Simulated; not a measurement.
Reactions of `C[SiH2][SiH](O)F`.

Calculated with an electronic-structure code (gas phase, PBE0-D4/def2-TZVP geometries, no zero-point term in ΔE). CCSD(T)/CBS adds triple-zeta CCSD(T) − MP2 to the extrapolated MP2 energy (def2 sets, frozen cores). This one scheme is used for every species. Elements past krypton have def2 core potentials. For Ge, Se, Te outer-core shells are correlated without core-valence functions, which leaves a few kJ/mol of doubt a bond. Scalar relativity is left out up to krypton. One conformer a species, not always the lowest.

```json
{"reaction": "`C[SiH2][SiH](O)F` + `BN[SiH3]` → `BN([SiH3])[SiH2]C` + `O[SiH2]F`", "MP2/CBS(def2) (eV)": "-0.73", "HF/CBS(def2) (eV)": "-0.71"}
{"reaction": "`C[SiH2][SiH](O)F` + `[NH2][GeH2][OH]` → `[OH][GeH2][NH][SiH](O)F` + `C[SiH3]`", "MP2/CBS(def2) (eV)": "-1.27", "HF/CBS(def2) (eV)": "-1.28"}
{"reaction": "`C[SiH2][SiH](O)F` + `OC(=S)[TeH]` → `COC(=S)[TeH]` + `O[SiH](F)[SiH3]`", "MP2/CBS(def2) (eV)": "0.85", "HF/CBS(def2) (eV)": "0.75"}
{"reaction": "`C[SiH2][SiH](O)F` + `CC[SeH]` → `CC[Se][SiH2]C` + `O[SiH2]F`", "MP2/CBS(def2) (eV)": "-0.94", "HF/CBS(def2) (eV)": "-0.81"}
{"reaction": "`C[SiH2][SiH](O)F` + `O[Si](Cl)(Cl)Cl` → `CO[Si](Cl)(Cl)Cl` + `O[SiH](F)[SiH3]`", "MP2/CBS(def2) (eV)": "1.01", "HF/CBS(def2) (eV)": "0.78"}
{"reaction": "`C[SiH2][SiH](O)F` + CH₃SH → `O[SiH](F)CS` + `C[SiH3]`", "MP2/CBS(def2) (eV)": "-0.24", "HF/CBS(def2) (eV)": "-0.18"}
{"reaction": "`C[SiH2][SiH](O)F` + H–F → `O[SiH](F)F` + `C[SiH3]`", "MP2/CBS(def2) (eV)": "-1.85", "HF/CBS(def2) (eV)": "-2.19"}
{"reaction": "`C[SiH2][SiH](O)F` + `BO` → `BO[SiH](O)F` + `C[SiH3]`", "MP2/CBS(def2) (eV)": "-1.33", "HF/CBS(def2) (eV)": "-1.60"}
{"reaction": "`C[SiH2][SiH](O)F` + `[CH3][AlH][OH]` → `[CH3][AlH][O][SiH2]C` + `O[SiH2]F`", "MP2/CBS(def2) (eV)": "-1.38", "HF/CBS(def2) (eV)": "-1.64"}
{"reaction": "`C[SiH2][SiH](O)F` + `C=C=C` → `C=C=C[SiH2]C` + `O[SiH2]F`", "MP2/CBS(def2) (eV)": "-0.41", "HF/CBS(def2) (eV)": "-0.36"}
```

Problem. Give the CCSD(T)/CBS values in the same order. (Estimate.)

Solution. Computed: -0.64, -1.21, 0.80, -0.81, 0.94, -0.18, -1.80, -1.27, -1.31, -0.30 eV.

Largest T1 diagnostic: 0.016, for `OC(=S)[TeH]`.

Wall-clock times of runs on species here (2 to 15 atoms): PBE0-D4/def2-TZVP relaxation (24 runs), 0.76 s to 7.6 min each on 2 to 4 threads, plus one NVIDIA H100 GPU for 3 of the runs; PBE0-D4/def2-TZVP vibrational analysis (18 runs), 1.2 s to 5 min each on 2 to 4 threads, plus one NVIDIA H100 GPU for one of the runs. They ran on various AMD EPYC, Arm Neoverse and Intel Xeon processors (where recorded). Some hosts and some GPUs were shared, so the times are rough. The program was a development build.
